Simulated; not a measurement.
Reactions of `BNC(C)C`.

Gas-phase electronic energies from the program, PBE0-D4/def2-TZVP geometries. CCSD(T)/CBS adds triple-zeta CCSD(T) − MP2 to the extrapolated MP2 energy (def2 sets, frozen cores). This one scheme is used for every species. DFT in def2-TZVPP. B3LYP here is the variant with VWN-RPA as its local correlation; programs differ in this. Open shells (•) are unrestricted, without spin–orbit coupling. One conformer a species, not always the lowest.

```csv
reaction,B3LYP-D4 (eV),PBE0-D4 (eV),CCSD/CBS(def2) (eV),ωB97X-V (eV),CCSD(T)/CBS(def2) (eV)
`BNC(C)C` → `CB(C)CN`,0.74,0.67,0.74,0.73,0.76
`BNC(C)C` + `CCCCC(C)(C)C` → `BC(C)(C)C` + `CCCCNC(C)C`,2.08,2.06,2.11,2.05,2.12
`BNC(C)C` → `CCCBN`,-0.42,-0.46,-0.44,-0.42,-0.43
`BNC(C)C` → `BCC(C)N`,1.68,1.63,1.62,1.61,1.63
`BNC(C)C` + `CCC(C)C` → `CC(C)C(C)C(C)C` + `BN`,0.03,0.00,-0.02,-0.02,-0.05
`BNC(C)C` → `C[CH]C`• + `B[NH]`•,4.06,4.20,4.37,4.37,4.49
`BNC(C)C` + H₂ → `BNCC` + CH₄,-0.64,-0.62,-0.63,-0.61,-0.58
`BNC(C)C` + `C[SiH](N)S` → `CN[SiH](C)S` + `BNCC`,0.47,0.50,0.54,0.50,0.55
`BNC(C)C` → `CCBNC`,-0.20,-0.22,-0.17,-0.17,-0.16
`BNC(C)C` + `C[Si](O)(O)O` → `BO[Si](C)(O)O` + `CC(C)N`,0.20,0.25,0.19,0.19,0.21
```

Largest T1 diagnostic: 0.030, for `B[NH]`•, so its coupled-cluster energy is less sure.

Wall times of runs on species here: PBE0-D4/def2-TZVP vibrational analysis (12 runs), 0.15 s to 4.4 min each. They ran on 2 to 4 threads of Arm Neoverse V1 or Arm Neoverse V2 (where recorded). Some shared hosts; development build.
